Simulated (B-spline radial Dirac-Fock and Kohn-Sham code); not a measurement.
# Form factor and incoherent scattering function of Nb⁶⁺

System: the Nb⁶⁺ ion, configuration [Ar] 3d10 4s2 4p5.

Input of the calculation (task.json; shells as n, l, electrons):

```json
{"items": [{
  "Z": 41,
  "q": 6,
  "cfg": [[1, 0, 2], [2, 0, 2], [2, 1, 6], [3, 0, 2], [3, 1, 6], [3, 2, 10], [4, 0, 2], [4, 1, 5]],
  "A": 93,
  "rrms": 4.324,
  "do": ["scatter"],
  "s": [0.0, 0.04, 0.05, 0.06, 0.08, 0.09, 0.11, 0.13, 0.16, 0.2, 0.24, 0.29, 0.35, 0.42, 0.51, 0.62, 0.76, 0.92, 1.11, 1.35, 1.63, 1.98, 2.4],
  "pz": [0, 0.1, 0.2, 0.3, 0.4, 0.5, 0.6, 0.8, 1.0, 1.2, 1.4, 1.6, 1.8, 2.0, 2.5, 3.0, 4.0, 5.0, 7.0, 10.0, 15.0, 20.0, 30.0, 40.0, 60.0, 100.0],
  "hv_scatter": [1000, 8047.8, 10000, 17479.3, 20000, 30000, 100000, 1000000]
}]}
```

Launch: `python xray_run.py task.json out`

Model: relativistic Hartree-Fock (Dirac-Fock) wave functions, averaged over the configuration. Program: a radial atomic solver. f₀ is the Fourier transform of the spherical electron density, S the Waller-Hartree incoherent function, and s = sin θ/λ.

| s (Å⁻¹) | f₀ | S |
| --- | --- | --- |
| 0 | 35.000 | 0.000 |
| 0.04 | 34.822 | 0.191 |
| 0.05 | 34.722 | 0.297 |
| 0.06 | 34.602 | 0.424 |
| 0.08 | 34.300 | 0.739 |
| 0.09 | 34.120 | 0.924 |
| 0.11 | 33.705 | 1.342 |
| 0.13 | 33.224 | 1.814 |
| 0.16 | 32.396 | 2.596 |
| 0.2 | 31.140 | 3.720 |
| 0.24 | 29.772 | 4.871 |
| 0.29 | 28.006 | 6.281 |
| 0.35 | 25.935 | 7.879 |
| 0.42 | 23.719 | 9.592 |
| 0.51 | 21.270 | 11.549 |
| 0.62 | 18.802 | 13.596 |
| 0.76 | 16.172 | 15.803 |
| 0.92 | 13.562 | 18.001 |
| 1.11 | 10.956 | 20.284 |
| 1.35 | 8.551 | 22.703 |
| 1.63 | 6.858 | 24.931 |
| 1.98 | 5.733 | 26.990 |
| 2.4 | 4.895 | 28.755 |

f₀ starts at the number of electrons, 35, and has fallen to half at s ≈ 0.69 Å⁻¹. The sum of ⟨r²⟩ over the electrons is 15.22 bohr².
